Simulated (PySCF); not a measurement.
$^{33}$S chemical shifts

Single conformer, non-relativistic, averaged over atoms made equivalent by symmetry, fast rotation or ring inversion, no solvent. σ from GIAO-PBE0/pcSseg-1; geometry from GFN2-xTB; PySCF.

Shieldings were converted by a linear fit to measured shifts: $^{33}$S: δ = 158.28 − 0.937σ (rms 33.3 ppm, 20 shifts vs sulfate, solution or neat liquid). Occasional misses reach two or three times the rms, and more in compound classes unlike the fitted ones.

Task: Give the $^{33}$S shifts of `C/C=C/P(C)(C)=S`, `CS/C=C/[SiH2]S[SiH3]`, `CP1CCSCC1`.

Result: 
```
                                        compound                environment  δ (ppm)
                                 C/C=C/P(C)(C)=S         sulfur bonded to P     -561
[CH3:1][S:2]/[CH:3]=[CH:4]/[SiH2:5][S:6][SiH3:7]         S2: sulfide sulfur     -266
[CH3:1][S:2]/[CH:3]=[CH:4]/[SiH2:5][S:6][SiH3:7]  S6: sulfur bonded to 2 Si     -642
                                       CP1CCSCC1             sulfide sulfur     -291
```

Task: Match the shifts -276, -529, -596, -641 ppm to `CC(C)[C@@H]1C[P@H]1=S`, `CCC[C@H]1CCCCS1`, `C=C[P@](C)(=S)CC`, `C#CN=C=S`.

Result: -276: CCC[C@H]1CCCCS1 (sulfide sulfur); -529: C#CN=C=S (thione sulfur); -596: C=C[P@](C)(=S)CC (sulfur bonded to P); -641: CC(C)[C@@H]1C[P@H]1=S (sulfur bonded to P).

Run times: 7 timed runs behind this (PBE0/pcSseg-1 NMR shielding; inputs of 6 to 25 atoms) took 5.4 to 97 s of wall time each (median 33 s), on one thread of Arm Neoverse V1 (where recorded). Some hosts were shared, so the times are rough.
